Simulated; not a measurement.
Ionisation ladder of lithium, from Li to Li2+. Each ion is in the ground configuration listed by NIST, and IE = E(next ion) - E(this ion), with E = 0 for the bare nucleus. Method: Dirac Kohn-Sham, PBE, spin-unpolarised, spherical densities, finite nucleus; Fermi nuclear charge, rms radius 2.444 fm; computed with a radial shooting solver on a logarithmic mesh with Libxc functionals.

species  configuration  E (hartree)  IE, Delta-SCF (eV)  -e(HOMO) (eV)   HOMO  <r> HOMO (bohr)  IE, NIST (eV)    kind  error (eV)
Li            [He] 2s1     -7.45220               5.296          2.874  2s1/2             3.91          5.392    exp.      -0.095
Li+               [He]     -7.25756              79.266         60.414  1s1/2            0.579         75.640  theory      +3.626
Li2+               1s1     -4.34457              118.22         98.921  1s1/2            0.515         122.45  theory        -4.2

Reference values: NIST Atomic Spectra Database (exp. = measured, semi-emp. = semi-empirical, theory = theoretical value adopted there). The ionisation energy per charge of the ion left behind rises most, in proportion, at Li+ ([He]), from 5.296 to 39.633 eV. Spin polarisation and multiplet splitting are left out, so open shells lie too high by an amount that depends on their filling.

Beside tabulated values, note that spin-unpolarised runs miss the spin-polarisation part of the exchange energy of open shells.

Run times: 3 timed runs behind this took 0.03 to 5.5 s of wall time each, on one thread (processor not recorded).
